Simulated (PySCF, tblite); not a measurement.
Compound: C3H5Cl2FGe.
Atom-mapped SMILES: `[F:1][C@@H:2]1[CH2:3][C@@H:4]([Cl:5])[Ge@H:6]1[Cl:7]` (hydrogens: H8 on C2; H9, H10 on C3; H11 on C4; H12 on Ge6)

Jobs on this species (12 atoms, 98 electrons) with PySCF (density fitting) and tblite. Hardware of each: Intel Xeon at 2.50 GHz, one thread, no GPU, shared host. The host was shared with other jobs, so the times are rough.

```csv
level and settings,work,basis functions,SCF cycles,wall time
GFN2-xTB,L-BFGS relaxation,–,–,–
PBE0/def2-SVPD,"8 singlets by full TDDFT, 3 Tamm–Dancoff triplets, polarisability, density and orbital grids written",215,?,?
GFN2-xTB,Hessian by finite differences,–,–,–
PBE0/pcSseg-1,"shieldings, ring-centre shieldings, charges and field gradients",182,12,78 s
```

Task: Fill in the missing figures.

Result: 
- PBE0/def2-SVPD; 8 singlets by full TDDFT, 3 Tamm–Dancoff triplets, polarisability, density and orbital grids written: 2.1 min, 12 SCF cycles
